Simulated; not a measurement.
Species: Np73+. Configuration: [Ar] 3d2 (the NIST ground configuration). Method: scalar-relativistic Kohn-Sham, PBEsol, spin-polarised, spherical densities, finite nucleus; open shells are filled with parallel spins first (spin-orbit coupling, left out, can overturn this in heavy ions); Fermi nuclear charge, rms radius 5.7436 fm; computed with a radial shooting solver on a logarithmic mesh with Libxc functionals.

Unscreened Slater integrals over Kohn-Sham orbitals (eV). They are taken over the spin-up orbitals.

\begin{tabular}{lr}
integral & value \\ \hline
F0(3d,3d) & 195.56 \\
F2(3d,3d) & 101.35 \\
F4(3d,3d) & 65.630 \\
F0(3d,3p) & 181.78 \\
F2(3d,3p) & 87.081 \\
G1(3d,3p) & 92.156 \\
G3(3d,3p) & 62.011 \\
F0(3d,3s) & 183.32 \\
G2(3d,3s) & 75.365 \\
F0(3d,2p) & 246.90 \\
F2(3d,2p) & 75.518 \\
G1(3d,2p) & 71.727 \\
G3(3d,2p) & 41.299 \\
F0(3p,3p) & 174.10 \\
F2(3p,3p) & 86.524 \\
F0(3p,3s) & 174.98 \\
G1(3p,3s) & 113.86 \\
F0(3p,2p) & 231.02 \\
F2(3p,2p) & 59.536 \\
G0(3p,2p) & 24.199 \\
G2(3p,2p) & 26.723 \\
F0(3s,3s) & 176.30 \\
F0(3s,2p) & 230.03 \\
G1(3s,2p) & 24.480 \\
F0(2p,2p) & 474.75 \\
F2(2p,2p) & 222.88 \\
\end{tabular}

Derived for the open shells (J is the average intra-shell exchange parameter used in DFT+U). 3d: Racah B = F2/49 - 5 F4/441 = 1.324 eV, C = 35 F4/441 = 5.209 eV, C/B = 3.93, F4/F2 = 0.648, J = (F2 + F4)/14 = 11.93 eV.

Cost: the run behind this took 0.12 s of wall time on one thread (processor not recorded).
